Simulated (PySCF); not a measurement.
K, doublet.

Input for PySCF:
```python
from pyscf import gto, scf, dft

mol = gto.M(
    atom='''
K     0.00000000    0.00000000    0.00000000
''',
    basis='pcseg-1',
    spin=1,
    verbose=4,
)

mf = dft.UKS(mol)
mf.xc = 'blyp'
mf = mf.density_fit(auxbasis='def2-universal-jkfit')
mf.kernel()
mf.analyze()
```

### Question
What does this run give for the HOMO energy, <S^2>, total energy?

### Answer

```yaml
HOMO energy: -2.39 eV
"<S^2>": 0.750
total_energy: -599.8482 Eh
```

These values belong to the state on which the SCF converged, which isn't shown to be the lowest.
